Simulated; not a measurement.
A set of 12 reactions (hydrogenolysis), with CCSD(T)/CBS values in kJ/mol:

```
                                               reaction     ΔE
                        `[Br][Ag]` + H₂ → `[AgH]` + HBr  121.2
                            `NB(F)S` + H₂ → `NBS` + H–F   98.4
  `C[O][SnH]([Cl])[S]C` + H₂ → `C[S][SnH2][Cl]` + CH₃OH   12.4
                          `CC1BB1` + H₂ → `B1BC1` + CH₄  -97.8
              `[SH][GaH][Cl]` + H₂ → `[Cl][GaH2]` + H₂S   79.0
                   `C[Se]B(F)Cl` + H₂ → `C[Se]BF` + HCl   64.8
    `OB(O[SiH3])O[SiH3]` + H₂ → `[SiH3]OBO[SiH3]` + H₂O   91.2
                  `BC/C(C)=C\F` + H₂ → `CC(C)=CF` + BH₃  -10.4
`[CH3][Al]([CH3])[SeH]` + H₂ → H₂Se + `[CH3][AlH][CH3]`  119.4
      `B[B]([SiH3])[SnH3]` + H₂ → `BB[SiH3]` + `[SnH4]`   14.9
            `OB[CH2][AlH2]` + H₂ → `[CH3][AlH2]` + `BO`   11.7
    `C[NH][GeH]([F])[Cl]` + H₂ → `C[NH][GeH2][F]` + HCl   58.1
```

Program: an electronic-structure code. Geometries: PBE0-D4/def2-TZVP. ΔE: electronic, gas phase. CCSD(T)/CBS is the MP2 limit (def2-TZVPP, def2-QZVPP) plus CCSD(T) − MP2 in def2-TZVPP, frozen cores. This one scheme is used for every species. DFT in def2-TZVPP. Elements past krypton have def2 core potentials. For Ag, Br, Ga, Ge, Se, Sn outer-core shells are correlated without core-valence functions, which leaves a few kJ/mol of doubt a bond. Scalar relativity is left out up to krypton. One conformer a species, not always the lowest. Close contacts that the SMILES don't draw, and that count in the energies: H···B 1.47 Å in `CC1BB1`; H···B 1.43 Å in `B1BC1`.

Task: Give the mean, mean absolute and largest difference (level minus CCSD(T)/CBS, kJ/mol) for: PBE-D4, PBE0-D4, ωB97X-V, ωB97M-V, B2PLYP, PBE0, HF/def2-TZVPP, MP2/def2-TZVPP, SCS-MP2/def2-TZVPP, CCSD/def2-TZVPP, HF/def2-QZVPP, MP2/def2-QZVPP, SCS-MP2/def2-QZVPP, CCSD/CBS(def2). (An estimate is asked.)

Result: the program gave:
```csv
level,mean,mean absolute,largest
PBE-D4,1.8,6.7,-24.0
PBE0-D4,-0.4,4.9,-13.8
ωB97X-V,-2.8,5.8,-20.4
ωB97M-V,-1.3,4.9,-14.5
B2PLYP,-5.8,6.9,-18.5
PBE0,-5.2,6.0,-21.5
HF/def2-TZVPP,-18.9,26.6,-60.7
MP2/def2-TZVPP,4.0,4.7,9.8
SCS-MP2/def2-TZVPP,-2.4,3.4,-12.7
CCSD/def2-TZVPP,-7.5,7.8,-18.3
HF/def2-QZVPP,-19.1,26.8,-60.7
MP2/def2-QZVPP,5.7,5.7,10.6
SCS-MP2/def2-QZVPP,-0.9,2.5,-8.3
CCSD/CBS(def2),-4.5,5.2,-10.2
```

The largest T1 diagnostic in the set is 0.026, for `[AgH]` (customary mark 0.02).

CCSD(T)/CBS is a level of theory with its own doubt, and the functionals carry their triple-zeta basis error, so these figures describe this set and don't rank the functionals.

Wall times of runs on species here (2 to 14 atoms): PBE-D4/def2-TZVPP single point (36 runs), 0.1 to 4.4 s each on 2 to 4 threads, plus one NVIDIA H100 GPU for 2 of the runs; B97M-V/def2-TZVPP single point (31 runs), 0.15 to 14 s each on 2 to 4 threads; CCSD(T)/def2-QZVPP single point (18 runs), 0.15 s to 6.2 min each on 2 to 4 threads, plus one NVIDIA H100 GPU for 3 of the runs; PBE0-D4/def2-TZVP vibrational analysis (31 runs), 0.15 s to 5.9 min each on 2 to 4 threads, plus one NVIDIA H100 GPU for one of the runs. They ran on various AMD EPYC, Arm Neoverse and Intel Xeon processors (where recorded). Some hosts and some GPUs were shared, so the times are rough. The program was a development build.
